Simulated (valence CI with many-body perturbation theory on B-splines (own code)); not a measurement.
## No⁸⁸⁺: electric-dipole lines

Method: relativistic CI+MBPT: four valence electrons over a frozen Dirac-Fock core [Ne], radial functions for each j: 11 s, 11 p, 10 d, 8 f, 5 g, 2 h, with the one-electron correlation potential Σ1, the two-electron term Σ2, the three-electron term Σ3, Breit, model QED; selected CI, second order for the rest, scaled by the run's own slope (own B-spline code, finite nucleus).

No measured spectrum was set against this ion. As an estimate, large intervals hold to a few tenths of a per cent, small ones and those within an open d or f shell to about a per cent. Among the levels kept, up to 640 cm⁻¹ of a level comes from second order outside the variational space, and about a tenth of that is noise between levels of different J, which matters for small intervals.

Lines 51 to 100 of 523 in falling wavelength, among levels below 485.02 Ry, chosen from the strongest by gf and those to the six lowest levels. Wavelengths and rates use the calculated energies. Electric multipoles are in the length gauge, E1 and E2 with the static RPA response of the core. Weak lines are less certain than strong ones. Lines between different terms over intervals too small for the method are left out, as are lines whose strength nearly cancels. Where a level lies close to another of its J and parity, the split of strength between their lines is uncertain. The highest levels of a list are the least certain.

Levels are named by their leading jj configuration (3d3/2^4 stands for four electrons in 3d with j = 3/2), which in mixed levels can hold well under half, so a name can repeat and another be missing. Letters in brackets count levels of one name in rising energy.

```tsv
λ vac (Å)	Upper	Lower	A (s⁻¹)	S (a.u.)
36.60	(3s 3p1/2^2 3d3/2) J=1	(3s 3p1/2^2 3p3/2) J=2	1.70e+10	1.23e-03
36.54	(3p1/2^2 3d3/2 3d5/2) J=3	(3s 3p1/2 3d3/2 3d5/2) J=4 [a]	1.49e+11	2.51e-02
36.19	(3s 3p1/2 3d3/2 3d5/2) J=4 [b]	(3s 3p1/2 3p3/2 3d5/2) J=4 [b]	4.77e+10	1.00e-02
35.94	(3s 3p1/2 3d3/2 3d5/2) J=4 [a]	(3s 3p1/2 3p3/2 3d5/2) J=5	8.31e+10	1.71e-02
35.34	(3s 3p1/2^2 3d3/2) J=2	(3s 3p1/2^2 3p3/2) J=2	1.56e+10	1.70e-03
34.63	(3p1/2^2 3p3/2 3d3/2) J=3	(3s 3p1/2 3p3/2 3d3/2) J=4	7.18e+10	1.03e-02
33.91	(3p1/2^2 3p3/2 3d5/2) J=4	(3s 3p1/2 3p3/2 3d5/2) J=4 [a]	6.24e+10	1.08e-02
31.00	(3s^2 3p1/2 3d3/2) J=1	(3s^2 3p1/2 3p3/2) J=2	2.72e+10	1.20e-03
30.07	(3s^2 3p1/2 3d3/2) J=1	(3s^2 3p1/2 3p3/2) J=1	1.97e+09	7.94e-05
19.83	(3s 3p1/2 3d5/2^2) J=3 [b]	(3s^2 3d3/2 3d5/2) J=2	2.09e+11	5.63e-03
19.69	(3p1/2^2 3d5/2^2) J=4	(3s 3p1/2 3d3/2 3d5/2) J=3 [d]	1.82e+11	6.18e-03
19.52	(3s 3p1/2 3d5/2^2) J=4 [b]	(3s^2 3d3/2 3d5/2) J=3	4.16e+11	1.37e-02
19.15	(3s 3p1/2 3d3/2 3d5/2) J=3 [d]	(3s 3p1/2 3p3/2 3d3/2) J=2 [f]	4.89e+11	1.19e-02
18.87	(3p1/2^2 3d5/2^2) J=4	(3s 3p1/2 3d3/2 3d5/2) J=3 [c]	2.77e+11	8.26e-03
18.44	(3s 3p1/2 3d5/2^2) J=3 [b]	(3s 3p1/2 3p3/2 3d5/2) J=2 [d]	1.06e+12	2.29e-02
18.21	(3s 3p1/2^2 3d5/2) J=3	(3s^2 3p1/2 3d3/2) J=2	3.22e+10	6.72e-04
18.18	(3s 3p1/2 3d3/2 3d5/2) J=4 [b]	(3s 3p1/2 3p3/2 3d3/2) J=3 [c]	6.70e+11	1.79e-02
18.13	(3s 3p1/2 3d5/2^2) J=4 [a]	(3s 3p1/2 3p3/2 3d5/2) J=3 [b]	2.40e+11	6.36e-03
18.10	(3s 3p1/2 3d5/2^2) J=3 [a]	(3s 3p1/2 3p3/2 3d5/2) J=2 [c]	3.58e+11	7.33e-03
18.09	(3s 3p1/2 3d5/2^2) J=5	(3s 3p1/2 3p3/2 3d5/2) J=4 [c]	8.72e+11	2.80e-02
18.05	(3s 3p1/2 3d5/2^2) J=4 [b]	(3s 3p1/2 3p3/2 3d5/2) J=3 [d]	1.20e+12	3.13e-02
17.97	(3s 3p1/2 3d5/2^2) J=3 [b]	(3s 3p1/2 3p3/2 3d5/2) J=3 [d]	5.69e+11	1.14e-02
17.97	(3s^2 3d5/2^2) J=2	(3s^2 3p3/2 3d5/2) J=1	9.31e+11	1.33e-02
17.95	(3s 3p3/2^2 3d5/2) J=1 [a]	(3s 3p3/2^3) J=2	1.00e+12	8.58e-03
17.93	(3s^2 3d5/2^2) J=4	(3s^2 3p3/2 3d5/2) J=3	2.48e+12	6.35e-02
17.92	(3s 3p1/2 3p3/2 3d5/2) J=2 [b]	(3s 3p1/2 3p3/2^2) J=2 [b]	4.75e+11	6.74e-03
17.92	(3s 3p1/2 3d5/2^2) J=3 [b]	(3s 3p1/2 3p3/2 3d5/2) J=2 [c]	8.20e+11	1.63e-02
17.91	(3s 3p3/2^2 3d5/2) J=3 [a]	(3s 3p3/2^3) J=2	5.58e+11	1.11e-02
17.88	(3s 3p1/2 3d3/2 3d5/2) J=4 [b]	(3s 3p1/2 3p3/2 3d3/2) J=3 [b]	5.02e+11	1.28e-02
17.86	(3s 3p1/2 3d3/2 3d5/2) J=1 [b]	(3s 3p1/2 3p3/2 3d3/2) J=1 [c]	8.36e+11	7.06e-03
17.85	(3p1/2^2 3d5/2^2) J=2	(3p1/2^2 3p3/2 3d5/2) J=1	5.22e+11	7.33e-03
17.79	(3s 3p1/2 3d5/2^2) J=2 [b]	(3s 3p1/2 3p3/2 3d5/2) J=1 [c]	4.88e+11	6.77e-03
17.76	(3p1/2^2 3d5/2^2) J=4	(3p1/2^2 3p3/2 3d5/2) J=3	1.30e+12	3.24e-02
17.75	(3s 3p1/2 3d3/2 3d5/2) J=2 [d]	(3s 3p1/2 3p3/2 3d3/2) J=1 [d]	7.86e+11	1.09e-02
17.75	(3s 3p1/2 3d5/2^2) J=1 [a]	(3s 3p1/2 3p3/2 3d5/2) J=1 [c]	6.75e+11	5.59e-03
17.74	(3p1/2^2 3d3/2 3d5/2) J=4	(3p1/2^2 3p3/2 3d3/2) J=3	9.25e+11	2.29e-02
17.73	(3s 3p1/2 3d5/2^2) J=4 [a]	(3s 3p1/2 3p3/2 3d5/2) J=3 [a]	1.90e+12	4.71e-02
17.72	(3s 3p1/2 3p3/2 3d5/2) J=3 [c]	(3s 3p1/2 3p3/2^2) J=2 [b]	3.25e+11	6.26e-03
17.72	(3s^2 3d3/2 3d5/2) J=3	(3s^2 3p3/2 3d3/2) J=2	1.59e+12	3.05e-02
17.71	(3s^2 3p3/2 3d5/2) J=2	(3s^2 3p3/2^2) J=2	1.14e+12	1.56e-02
17.68	(3s 3p1/2 3p3/2 3d5/2) J=0	(3s 3p1/2 3p3/2^2) J=1 [b]	1.77e+12	4.83e-03
17.67	(3s 3p1/2 3d5/2^2) J=2 [a]	(3s 3p1/2 3p3/2 3d5/2) J=1 [a]	4.91e+11	6.68e-03
17.66	(3p1/2^2 3d3/2 3d5/2) J=3	(3p1/2^2 3p3/2 3d3/2) J=2	6.10e+11	1.16e-02
17.65	(3s 3p1/2 3d5/2^2) J=5	(3s 3p1/2 3p3/2 3d5/2) J=4 [b]	1.13e+12	3.38e-02
17.65	(3s 3p1/2 3d3/2 3d5/2) J=3 [a]	(3s 3p1/2 3p3/2 3d3/2) J=3 [a]	2.66e+11	5.05e-03
17.64	(3s 3p1/2 3d3/2 3d5/2) J=3 [b]	(3s 3p1/2 3p3/2 3d3/2) J=2 [c]	7.11e+11	1.35e-02
17.63	(3s 3p1/2^2 3d5/2) J=2	(3s^2 3p1/2 3d3/2) J=2	1.46e+09	1.98e-05
17.59	(3s 3p3/2^2 3d5/2) J=1 [b]	(3s 3p3/2^3) J=1	2.04e+12	1.64e-02
17.58	(3s^2 3p1/2 3d5/2) J=2	(3s^2 3p1/2 3p3/2) J=2	2.23e+11	2.99e-03
17.55	(3p1/2^2 3p3/2 3d5/2) J=2	(3s 3p1/2 3p3/2 3d3/2) J=2 [b]	7.51e+11	1.00e-02
```

Run time: the calculation behind this took 73 s of wall time on one thread of Intel Xeon 6975P-C (Granite Rapids). The host was shared, so the time is rough.
